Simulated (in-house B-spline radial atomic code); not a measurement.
Fr⁺. Computed with a B-spline radial atomic code. Model: all-electron spherical atom, spin shells full or empty, radial basis limit, no spin-orbit coupling, Breit or QED, empty-state partial waves extrapolated as (l+1/2)^-4, RPA, G0W0 and static COHSEX of the highest shell as one setting changes (uncorrelated shells keep exact exchange).

Without the two-electron picture change, core correlation of heavy ions comes too large.

Given: element Fr; charge 1; filled core Xe; hamiltonian one-electron scalar X2C; mean-field start PBE0; highest l of empty states 9; nuclear rms radius 5.6951 fm; highest mean-field shell 6p.

Shell: 4f 7 7, 5d 5 5, 6s 1 1, 6p 3 3 (electrons up and down).

```
lowest nl shells left uncorrelated  RPA correlation energy (hartree)  G0W0 level (eV)  G0W0 minus most complete (meV)  COHSEX level (eV)  linearised minus solved G0W0 (meV)
                                 0                            -7.605          -22.352                               0            -24.576                                 -17
                                 1                           -7.3397          -22.352                             0.2            -24.576                                 -17
                                 2                           -7.1196          -22.352                             0.2            -24.576                                 -17
                                 3                            -6.485          -22.352                             0.6            -24.575                                 -17
                                 4                            -6.283          -22.352                             0.4            -24.576                                 -17
                                 5                            -5.655          -22.354                            -1.9            -24.582                                 -17
                                 6                           -4.6039          -22.349                               3             -24.57                               -16.9
                                 7                                 ?                ?                               ?                  ?                                   ?
                                 8                           -3.8544          -22.369                           -16.6            -24.613                               -17.2
                                 9                           -2.8883          -22.353                            -0.9            -24.585                                 -17
                                10                           -1.5107          -22.292                            60.8            -24.467                               -16.3
                                11                           -1.3805          -22.293                              59            -24.472                               -16.3
                                12                          -0.98353          -22.288                            63.9            -24.468                               -16.3
                                13                                 ?                ?                               ?                  ?                                   ?
                                14                          -0.19893          -22.209                           143.2            -24.136                               -15.2
```

(1) What follows for lowest nl shells left uncorrelated = 7?

(2) What follows for lowest nl shells left uncorrelated = 13?

## Answers

(1) RPA correlation energy -4.4172 hartree; G0W0 level -22.352 eV; G0W0 minus most complete 0.3 meV; COHSEX level -24.575 eV; linearised minus solved G0W0 -17 meV.

(2) RPA correlation energy -0.28842 hartree; G0W0 level -22.016 eV; G0W0 minus most complete 336.4 meV; COHSEX level -23.971 eV; linearised minus solved G0W0 -14 meV.

Run times: 15 timed runs behind this took 1.3 to 7.4 s of wall time each (median 3.9 s), on one thread of Arm Neoverse V1. The hosts were shared, so the times are rough.
